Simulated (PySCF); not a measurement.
Isomers of C3H7FSi. Method used: TDDFT CAM-B3LYP/def2-SVPD, vertical, gas phase, core orbitals frozen in the response (PySCF 2.14.0, density-fitted response routines). Geometries: GFN2-xTB; one conformer of each isolated species. Triplets are in the Tamm–Dancoff approximation.

A. `F[C@@H]1[SiH2]CC1`
B. `C=C[SiH2]CF`
C. `F[C@@H]1C[C@H]1[SiH3]`
D. `C=CC[SiH2]F`

Lowest singlet levels (six at most, fewer where fewer were computed) with oscillator strengths:

1. 160 nm (f 0.014); 154 nm (f 0.005); 151 nm (f 0.007); 149 nm (f 0.003); 144 nm (f 0.044); 144 nm (f 0.025); T1 7.50 eV
2. 184 nm (f 0.030); 172 nm (f 0.033); 169 nm (f 0.044); 166 nm (f 0.032); 159 nm (f 0.011); 156 nm (f 0.004); T1 6.08 eV
3. 188 nm (f 0.123); 175 nm (f 0.065); 166 nm (f 0.214); 158 nm (f 0.022); 155 nm (f 0.083); 152 nm (f 0.003); T1 4.34 eV
4. 183 nm (f 0.010); 172 nm (f 0.439); 164 nm (f 0.018); 159 nm (f 0.028); 156 nm (f 0.012); 154 nm (f 0.019); T1 4.33 eV

Question: Match each spectrum to its molecule.

Answer: 1 = C, 2 = A, 3 = D, 4 = B.
- A: S1 at 6.72 eV, HOMO→LUMO (78%); Löwdin shares by element: HOMO carbon 38% or more, fluorine 21%, silicon 20% (atoms not listed hold the other 21%); LUMO silicon 32%, hydrogen 22% or more, carbon 12% or more (atoms not listed hold the other 33%); HOMO -9.18 and LUMO 0.83 eV.
- B: S1 at 6.79 eV, HOMO-1→LUMO (43%), HOMO-2→LUMO (42%); Löwdin shares by element: HOMO carbon 72%, silicon 9% (atoms not listed hold the other 20%); LUMO carbon 63% or more, silicon 11%, hydrogen 5% or more (atoms not listed hold the other 21%); HOMO -9.34 and LUMO 0.61 eV.
- C: S1 at 7.76 eV, HOMO→LUMO (68%), HOMO→LUMO+1 (21%); Löwdin shares by element: HOMO carbon 61%, fluorine 19% (atoms not listed hold the other 20%); LUMO silicon 44%, hydrogen 22% or more (atoms not listed hold the other 33%); HOMO -9.50 and LUMO 1.21 eV.
- D: S1 at 6.58 eV, HOMO→LUMO (91%); Löwdin shares by element: HOMO carbon 77%, silicon 7% (atoms not listed hold the other 16%); LUMO carbon 42%, silicon 24% (atoms not listed hold the other 34%); HOMO -8.78 and LUMO 0.75 eV.
A and B have S1 within 0.07 eV of each other; their strongest listed levels stand at 7.36 eV (f 0.044) and 7.22 eV (f 0.439).
A and D have S1 within 0.15 eV of each other; their strongest listed levels stand at 7.36 eV (f 0.044) and 7.46 eV (f 0.214).

Cost: 4 timed runs behind this (TDDFT CAM-B3LYP/def2-SVPD; inputs of 12 atoms) took 20 to 36 s of wall time each, on one thread of various Arm Neoverse and Intel Xeon processors. The hosts were shared, so the times are rough.
